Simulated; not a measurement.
The numbers below are computed, except where a source is named.
Cn7+, 105 electrons, occupied as [Hg] 5f14 6p5 6d6 (not the ground configuration). Level of theory: scalar-relativistic Kohn-Sham, BLYP, spin-polarised, spherical densities, finite nucleus; open shells are filled with parallel spins first (spin-orbit coupling, left out, can overturn this in heavy ions); Fermi nuclear charge, rms radius 6.07 fm (estimated from 0.836 A^(1/3) + 0.57 fm) (a radial shooting solver on a logarithmic mesh with Libxc functionals).

X-ray form factor f0, the Fourier transform of the density (f0(0) = 105):

| sin(theta)/lambda (1/angstrom) | f0 (electrons) |
|---|---|
| 0.05 | 104.277 |
| 0.1 | 102.193 |
| 0.15 | 98.980 |
| 0.2 | 94.962 |
| 0.25 | 90.481 |
| 0.3 | 85.841 |
| 0.4 | 76.914 |
| 0.5 | 69.103 |
| 0.6 | 62.506 |
| 0.8 | 52.174 |
| 1 | 44.566 |
| 1.25 | 37.681 |
| 1.5 | 32.606 |
| 2 | 24.842 |

Run time: the calculation behind this took 0.47 s of wall time on one thread (processor not recorded).
